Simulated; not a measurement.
Reaction (germylene loss): `CB1O[SiH]1[GeH3]` → `CB1O[SiH2]1` + `[GeH2]`

Computed with an electronic-structure code on PBE0-D4/def2-TZVP structures; ΔE is electronic, products minus reactants. CCSD(T)/CBS adds triple-zeta CCSD(T) − MP2 to the extrapolated MP2 energy (def2 sets, frozen cores). DFT in def2-TZVPP. B3LYP here is the variant with VWN-RPA as its local correlation; programs differ in this. For Ge outer-core shells are correlated without core-valence functions, which leaves a few kJ/mol of doubt a bond. Scalar relativity is left out up to krypton.

```csv
level,ΔE (kJ/mol),difference from CCSD(T)/CBS
PBE-D4,197.4,6.7
r2SCAN-D4,207.7,17.0
PBE0-D4,203.4,12.7
B3LYP-D4,175.5,-15.2
ωB97X-V,193.6,2.9
ωB97M-V,179.1,-11.6
B2PLYP,179.4,-11.3
PBE,189.9,-0.8
r2SCAN,205.6,14.9
PBE0,196.6,5.9
B3LYP,163.3,-27.4
HF/def2-TZVPP,151.6,-39.1
MP2/def2-TZVPP,206.7,16.0
SCS-MP2/def2-TZVPP,189.4,-1.3
CCSD/def2-TZVPP,186.6,-4.1
CCSD(T)/def2-TZVPP,193.3,2.6
HF/def2-QZVPP,150.0,-40.7
MP2/def2-QZVPP,204.6,13.9
SCS-MP2/def2-QZVPP,188.0,-2.7
HF/CBS(def2),149.8,-40.9
MP2/CBS(def2),204.1,13.4
CCSD/CBS(def2),184.0,-6.7
CCSD(T)/CBS,190.7,0
```

Largest T1 diagnostic among the species: 0.015.

From PBE to PBE0 (25 % exact exchange), in def2-TZVPP and without D4, ΔE moves by +6.8 kJ/mol. In def2-TZVPP, CCSD(T) changes the Hartree–Fock value by +41.7 kJ/mol (the triples alone add +6.7 kJ/mol) and MP2 changes it by +55.1 kJ/mol.

CCSD(T)/CBS has its own doubt, a few kJ/mol and more with outer-core shells, so smaller differences from it don't rank the levels.

Wall-clock times of runs on species here (3 to 12 atoms): PBE-D4/def2-TZVPP single point (3 runs), 0.6 to 2.9 s each on 2 to 4 threads; B97M-V/def2-TZVPP single point (2 runs), 1.7 to 8.5 s each on 2 threads; wB97M-V/def2-TZVPP single point (3 runs), 2 to 14 s each on 2 to 4 threads; CCSD(T)/def2-TZVPP single point (3 runs), 1.2 s to 5.1 min each on 2 to 4 threads. The processor was Arm Neoverse V2 (where recorded). Some hosts were shared, so the times are rough. The program was a development build.
